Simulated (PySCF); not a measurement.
# Steps of a relaxation of [Pb(mal)]+

[Pb(mal)]+ (singlet). PySCF 2.14.0, RKS PBE0, Pb def2-SVP with ECP60, O def2-SVP, C def2-SVP, H def2-SVP; non-relativistic Hamiltonian with scalar-relativistic core potentials where named; density fitting; no spin-orbit coupling. Origin of the start: template. Columns: position (Å) and force (eV/Å). Energies are counted from the last step; some of the 7 steps are shown. Forces carry noise of the integration grid, about 0.01 to 0.03 eV/Å.

Run from Python with OMP_NUM_THREADS=2. Where DIIS fails, smearing, a level shift and second-order steps follow.
It took 23 s on 2 threads of Intel(R) Xeon(R) 6975P-C (Granite Rapids), on a shared host, from the converged density of the start.

```xyz
9
step 0  E = 0.630 eV
Pb    0.0000    0.0000   -0.7208     0.00    0.00    3.37
O     1.4000    0.0000    1.2654    -0.10    0.00   -1.36
O    -1.4000    0.0000    1.2654     0.10    0.00   -1.36
C     1.2400    0.0000    2.5254    -0.69    0.00   -0.38
C    -1.2400    0.0000    2.5254     0.69    0.00   -0.38
C     0.0000    0.0000    3.1854     0.00    0.00   -0.27
H     2.1700    0.0000    3.1254    -0.07    0.00   -0.02
H    -2.1700    0.0000    3.1254     0.07    0.00   -0.02
H     0.0000    0.0000    4.2654     0.00    0.00    0.42
```

```xyz
9
step 2  E = 0.044 eV
Pb    0.0000    0.0000   -0.3932     0.00    0.00   -1.23
O     1.4232    0.0000    1.2182     0.43    0.00    0.56
O    -1.4232    0.0000    1.2182    -0.43    0.00    0.56
C     1.2285    0.0000    2.4817     0.21    0.00    0.14
C    -1.2285    0.0000    2.4817    -0.21    0.00    0.14
C     0.0000    0.0000    3.1410     0.00    0.00   -0.06
H     2.1491    0.0000    3.0906    -0.02    0.00   -0.02
H    -2.1491    0.0000    3.0906     0.02    0.00   -0.02
H     0.0000    0.0000    4.2334     0.00    0.00   -0.07
```

```xyz
9
step 4  E = 0.000 eV
Pb    0.0000    0.0000   -0.4411     0.00    0.00    0.03
O     1.4423    0.0000    1.2269     0.02    0.00    0.01
O    -1.4423    0.0000    1.2269    -0.02    0.00    0.01
C     1.2360    0.0000    2.4880     0.01    0.00   -0.02
C    -1.2360    0.0000    2.4880    -0.01    0.00   -0.02
C     0.0000    0.0000    3.1373     0.00    0.00   -0.02
H     2.1512    0.0000    3.1040    -0.01    0.00    0.01
H    -2.1512    0.0000    3.1040     0.01    0.00    0.01
H     0.0000    0.0000    4.2282     0.00    0.00    0.00
```

Question: Where does the relaxation end?

Answer: It converges at step 6 in C2v:
```xyz
9
step 6  E = 0
Pb    0.0000    0.0000   -0.4366
O     1.4475    0.0000    1.2267
O    -1.4475    0.0000    1.2267
C     1.2373    0.0000    2.4869
C    -1.2373    0.0000    2.4869
C     0.0000    0.0000    3.1336
H     2.1499    0.0000    3.1068
H    -2.1499    0.0000    3.1068
H     0.0000    0.0000    4.2245
```

Question: How did the contacts change?

Answer: 
```
     contact  start (Å)  end (Å)
Pb1–O2 (mal)      2.430    2.205
```
